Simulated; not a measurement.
Neutral arsenic, configuration [Ar] 3d9.5 4s2 4p3 5s0.5 (fractional occupations, a model configuration). Calculated with a radial shooting solver on a logarithmic mesh with Libxc functionals: scalar-relativistic Kohn-Sham, XLYP, spin-polarised, spherical densities, finite nucleus; open shells are filled with parallel spins first; Fermi nuclear charge, rms radius 4.0968 fm.

Normalised radial functions P(r) = r R(r), r in bohr:

```
   r/bohr * 4s up, o 4p down (the largest magnitude, 0.812, reaches the edge; | marks zero, & curves that meet)
 0.001785                             o*
 0.002885                             o*
 0.004662                             o *
 0.007475                             o  *
  0.01208                             o   *
  0.01952                             |o   *
  0.03155                             | o *
  0.05099                             |*  o
  0.08174                         *   |     o
   0.1321                     *       |     o
   0.2135                          *  o
    0.345                     o       |         *
   0.5575                     o       |         *
   0.8939                   *         |    o
    1.445  *                          |                   o
    2.334         *                   |                    o
    3.773                       *     |           o
    6.097                             *  o
    9.853                             &
     15.8                             &
    25.53                             &
```

4s up: eigenvalue -18.439 eV, 3 radial nodes at r = 0.0584, 0.240, 0.729 bohr, <r> = 1.85 bohr, 90 % of the charge inside 2.76 bohr. 4p down (empty): eigenvalue -6.312 eV, 2 radial nodes at r = 0.216, 0.769 bohr, <r> = 2.44 bohr, 90 % of the charge inside 3.83 bohr.

Cost: the run behind this needed 0.25 s of wall time on one thread (processor not recorded).
